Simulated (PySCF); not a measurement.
Th(3+) (thorium, charge +3) across methods

[Rn] 5f1, 2F determinant. All numbers are calculated (PySCF 2.14, the spin-free X2C one-electron Hamiltonian (Gaussian nucleus), in cc-pVDZ-X2C).

```json
{"method": "LDA", "E (hartree)": "-26435.68", "mean ε 6p α (eV)": "-43.406", "mean ε 6p β (eV)": "-42.985", "mean ε 5f α (eV)": "-22.906", "Σ⟨r²⟩ (bohr²)": "52.30", "⟨S²⟩": "0.751"}
{"method": "PBE0", "E (hartree)": "-26450.59", "mean ε 6p α (eV)": "-44.869", "mean ε 6p β (eV)": "-44.379", "mean ε 5f α (eV)": "-24.474", "Σ⟨r²⟩ (bohr²)": "52.27", "⟨S²⟩": "0.751"}
{"method": "UHF", "E (hartree)": "-26443.60017", "mean ε 6p α (eV)": "-48.719", "mean ε 6p β (eV)": "-48.014", "mean ε 5f α (eV)": "-28.000", "Σ⟨r²⟩ (bohr²)": "52.50", "⟨S²⟩": "0.752"}
{"method": "r2SCAN", "E (hartree)": "-26450.65", "mean ε 6p α (eV)": "-43.635", "mean ε 6p β (eV)": "-43.225", "mean ε 5f α (eV)": "-23.222", "Σ⟨r²⟩ (bohr²)": "52.31", "⟨S²⟩": "0.751"}
{"method": "PBE", "E (hartree)": "-26451.10", "mean ε 6p α (eV)": "-43.181", "mean ε 6p β (eV)": "-42.732", "mean ε 5f α (eV)": "-22.970", "Σ⟨r²⟩ (bohr²)": "52.32", "⟨S²⟩": "0.751"}
```

Spin-orbit coupling, absent here, splits the open shell strongly.
